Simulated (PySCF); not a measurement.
# Dipole moment and polarisability of Cu(CO)(SeMe)

Cu(CO)(SeMe), C₂H₃CuOSe (singlet state).
Cartesian coordinates in Å at the PBE0-D3(BJ)/def2-SVP level; atoms count from 1:
```
atom  x, y, z in Å
Cu1    0.482   -1.016    0.976
C2     0.397   -1.156    2.798
O3     0.337   -1.220    3.926
Se4    0.621   -0.902   -1.264
C5    -0.297    0.811   -1.569
H6    -1.310    0.804   -1.148
H7    -0.368    0.947   -2.657
H8     0.276    1.646   -1.146
```

Level: wB97X-D/def2-SVPD (PySCF), static field, nuclei fixed, core orbitals frozen in the response. The polarisability tensor in these axes (au):

```
x    65.49  -3.33   0.73
y    -3.33  71.51 -10.60
z     0.73 -10.60 121.78
```

Question: What are the eigenvalues, a third of the trace, and Δα (Δα² = ½Σ(αi − αj)² over the three pairs)?

Answer: Principal values 63.73, 71.09 and 123.95 au; mean 86.26 au = 12.78 Å³ = 14.22 × 10⁻⁴⁰ C²·m²/J; Δα = 56.90 au (66 % of the mean).

Question: What is the dipole moment, and where does it point?

Answer: (-0.77, 0.71, 4.19) D, 4.32 D in size, pointing from the negative to the positive side. Measured along this direction, the outermost atoms are H7 at the negative end and O3 at the positive end.

Question: Rayleigh depolarisation ratio (linearly polarised light, static tensor)?

Answer: ρ = 3Δα²/(45ᾱ² + 4Δα²) = 9714.5/(334808 + 12952.7) = 0.0279.

Question: Refractivity n − 1 of an ideal gas of it at 350 K and 1 atm, from the electronic α?

Answer: N = p/kT = 2.0968 × 10¹⁹ cm⁻³, so n − 1 = 2π × N × 12.78 × 10⁻²⁴ cm³ = 1684 × 10⁻⁶ at long wavelengths.

Question: Orientational against electronic polarisability at 250 K (dilute gas, rigid molecules)?

Answer: In Gaussian units μ²/3kT = 179.85 Å³ against 12.78 Å³, a ratio of 14.07; the Debye molar polarisation (4π/3)N_A(α + μ²/3kT) is 485.9 cm³/mol, leaving out the vibrational part.

Question: Along which axes do the principal values lie, and how far do the nuclei extend along each?

Answer: Largest value along (0.02, -0.20, 0.98), where the nuclei span 6.90 Å; middle along (-0.48, 0.85, 0.19), 2.41 Å; least along (0.87, 0.48, 0.08), 1.79 Å. The response follows the extents in order.

Question: Molar refractivity from α?

Answer: Lorentz–Lorenz: R = (4π/3)N_A α = 2.5225 cm³/(mol·Å³) × 12.78 Å³ = 32.2 cm³/mol, in the limit of long wavelengths.

Isolated species at its PBE0-D3(BJ)/def2-SVP geometry, gas phase. The calculation is non-relativistic, for selenium too.

Run time: the TDDFT wB97X-D/def2-SVPD run behind this (8 atoms in its input) took 42 s on one thread of Arm Neoverse V1, with a peak memory of 0.81 GiB. The host was shared, so the time is rough.
